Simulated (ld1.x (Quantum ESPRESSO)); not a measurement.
Pseudopotential generation for Pu (Z = 94): RRKJ, PBE, fully relativistic.

ld1.x (Quantum ESPRESSO) 7.5 was run on this input:

```
&input
   title='Pu', zed=94., rel=2, dft='PBE', iswitch=3,
   config='[Rn] 5f5.5 6d0.5 7s2 7p0', rel_dist='average',
   nld=7, rlderiv=3.35, eminld=-6.0, emaxld=5.0, deld=0.02
 /
 &inputp
   pseudotype=2, tm=.false., lloc=-1, rcloc=1.15,
   nlcc=.false.,
   file_pseudopw='Pu.UPF', file_wfcaegen='ae.wfc', file_wfcncgen='nc.wfc', file_beta='beta', file_chi='chi'
 /
4
6S  1  0   2.00   0.00  1.50  1.50  0.0
6P  2  1   6.00   0.00  3.10  3.10  0.0
6D  3  2   0.50   0.00  2.80  2.80  0.0
5F  4  3   5.50   0.00  1.40  1.40  0.0
 &test
   configts(1)='5f5.5 6s2 6p6 6d0.5 7s2 7p0'
 /
```

Command:

```bash
ld1.x < Pu.in > Pu.out
```

The program printed (shortened: banner, matrices, multipoles, cross overlaps and the repeated all-electron block are left out):

```
[... start of the log left out ...]
     ------------------------ End of All-electron run ------------------------

     --------------------- Generating NC pseudopotential ---------------------

      Generating local potential from pseudized AE potential:
      Matching radius rcloc =   1.1500

      Local pseudo, rcloc= 1.141 Estimated cut-off energy=    19.21 Ry

     Fully relativistic calculation: |psi|^2

     Wfc 6S LC norm =  0.99968208 SC norm =  0.00031791 missing  0.00000001

     Wfc 6P LC norm =  0.99974825 SC norm =  0.00025173 missing  0.00000002

     Wfc 6P LC norm =  0.99981369 SC norm =  0.00018607 missing  0.00000024

     Wfc 6D LC norm =  0.99994028 SC norm =  0.00005966 missing  0.00000005

     Wfc 6D LC norm =  0.99994994 SC norm =  0.00004652 missing  0.00000354

     Wfc 5F LC norm =  0.99965362 SC norm =  0.00034638 missing  0.00000000

     Wfc 5F LC norm =  0.99967309 SC norm =  0.00032652 missing  0.00000039
     Message from routine compute phi:
     negative determinant

      ld=  -0.670005 f2ae  1.760487 faenor  0.607578
           0        1294        1293   100.15362105061992

 %%%%%%%%%%%%%%%%%%%%%%%%%%%%%%%%%%%%%%%%%%%%%%%%%%%%%%%%%%%%%%%%%%%%%%%%%%%%%%
     Error in routine compute_chi (1):
     n is too large
 %%%%%%%%%%%%%%%%%%%%%%%%%%%%%%%%%%%%%%%%%%%%%%%%%%%%%%%%%%%%%%%%%%%%%%%%%%%%%%

     stopping ...
```

The run stopped because the Bessel-function wave could not be built (negative determinant in compute_phi), and the routine for χ then failed on it.

The run took about 0.42 s on one core of a shared server CPU.
